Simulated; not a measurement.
Results of a calculation; reference values are marked as such.
Yb+, 69 electrons, occupied as [Xe] 4f14 6s1. Code: a radial shooting solver on a logarithmic mesh with Libxc functionals. Model: Dirac Kohn-Sham, PBE, spin-unpolarised, spherical densities, finite nucleus; Fermi nuclear charge, rms radius 5.3108 fm.

Normalised radial functions P(r) = r R(r) (large component), r in bohr:

r	5s1/2	6s1/2	4f7/2
0.002095	0.0908	0.0280	0.0000
0.002862	0.1115	0.0344	0.0000
0.003879	0.1328	0.0409	0.0000
0.005299	0.1532	0.0472	0.0000
0.007181	0.1669	0.0514	0.0000
0.009811	0.1668	0.0514	0.0000
0.0133	0.1427	0.0440	0.0001
0.01802	0.0845	0.0260	0.0004
0.02462	-0.0154	-0.0048	0.0013
0.03336	-0.1386	-0.0428	0.0039
0.04558	-0.2451	-0.0756	0.0112
0.06177	-0.2528	-0.0778	0.0293
0.08372	-0.0992	-0.0303	0.0717
0.1144	0.1882	0.0584	0.1634
0.155	0.3816	0.1174	0.3266
0.2118	0.2139	0.0641	0.5791
0.287	-0.2693	-0.0855	0.8651
0.389	-0.5667	-0.1720	1.0869
0.5314	-0.2031	-0.0474	1.1337
0.7202	0.5572	0.1874	0.9904
0.9839	1.0475	0.2810	0.7399
1.333	0.9389	0.0963	0.4918
1.822	0.5103	-0.2615	0.2882
2.469	0.1748	-0.5415	0.1538
3.346	0.0348	-0.5964	0.0732
4.571	0.0032	-0.4250	0.0286
6.195	0.0001	-0.1951	0.0086
8.463	0.0000	-0.0492	0.0016
11.47	0.0000	-0.0062	0.0002

5s1/2: eigenvalue -61.597 eV, 4 radial nodes at r = 0.0236, 0.0940, 0.245, 0.579 bohr, <r> = 1.21 bohr, 90 % of the charge inside 1.75 bohr. 6s1/2: eigenvalue -9.274 eV, 5 radial nodes at r = 0.0236, 0.0939, 0.244, 0.566, 1.46 bohr, <r> = 3.55 bohr, 90 % of the charge inside 5.19 bohr. 4f7/2: eigenvalue -9.157 eV, 0 radial nodes, <r> = 0.797 bohr, 90 % of the charge inside 1.41 bohr.

Run time: the run behind this took 0.22 s on one thread (processor not recorded).
